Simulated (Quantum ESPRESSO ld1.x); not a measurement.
Values are calculated unless marked as measured or tabulated.
Ta+, configuration [Xe] 4f14 5d3 6s1 (the NIST ground configuration). Level of theory: scalar-relativistic Kohn-Sham, LDA (Slater exchange, Perdew-Zunger correlation), spin-unpolarised, spherical densities, point nucleus (ld1.x of Quantum ESPRESSO 7.5).

Unscreened Slater integrals over Kohn-Sham orbitals (cm^-1). Empty in this configuration: 6p.

\begin{tabular}{lr}
integral & value \\ \hline
F0(5d,5d) & 95138 \\
F2(5d,5d) & 47814 \\
F4(5d,5d) & 30975 \\
F0(5d,6s) & 74017 \\
G2(5d,6s) & 23378 \\
F0(5d,4f) & 125730 \\
F2(5d,4f) & 26794 \\
F4(5d,4f) & 12336 \\
G1(5d,4f) & 10827 \\
G3(5d,4f) & 9020.0 \\
G5(5d,4f) & 6923.9 \\
F0(5d,5p) & 114250 \\
F2(5d,5p) & 52189 \\
G1(5d,5p) & 59925 \\
G3(5d,5p) & 36577 \\
F0(5d,6p) & 59948 \\
F2(5d,6p) & 21424 \\
G1(5d,6p) & 13755 \\
G3(5d,6p) & 10095 \\
F0(6s,6s) & 64885 \\
F0(6s,4f) & 85006 \\
G3(6s,4f) & 2594.6 \\
F0(6s,5p) & 80592 \\
G1(6s,5p) & 6341.2 \\
F0(6s,6p) & 55418 \\
G1(6s,6p) & 33381 \\
F0(4f,4f) & 318340 \\
F2(4f,4f) & 152200 \\
F4(4f,4f) & 95678 \\
F6(4f,4f) & 68886 \\
F0(4f,5p) & 186810 \\
F2(4f,5p) & 60083 \\
G2(4f,5p) & 27875 \\
G4(4f,5p) & 22107 \\
F0(4f,6p) & 65809 \\
F2(4f,6p) & 6373.2 \\
G2(4f,6p) & 1610.4 \\
G4(4f,6p) & 1447.4 \\
F0(5p,5p) & 152870 \\
F2(5p,5p) & 82057 \\
F0(5p,6p) & 63297 \\
F2(5p,6p) & 13313 \\
G0(5p,6p) & 2484.7 \\
G2(5p,6p) & 3291.4 \\
F0(6p,6p) & 49690 \\
F2(6p,6p) & 26980 \\
\end{tabular}

Derived for the open shells (J is the average intra-shell exchange parameter used in DFT+U). 5d: Racah B = F2/49 - 5 F4/441 = 624.6 cm^-1, C = 35 F4/441 = 2458 cm^-1, C/B = 3.94, F4/F2 = 0.648, J = (F2 + F4)/14 = 5628 cm^-1.

Time and hardware: the run behind this took 0.85 s of wall time on one thread of Intel Xeon at 2.6 GHz. The host was shared with other jobs.
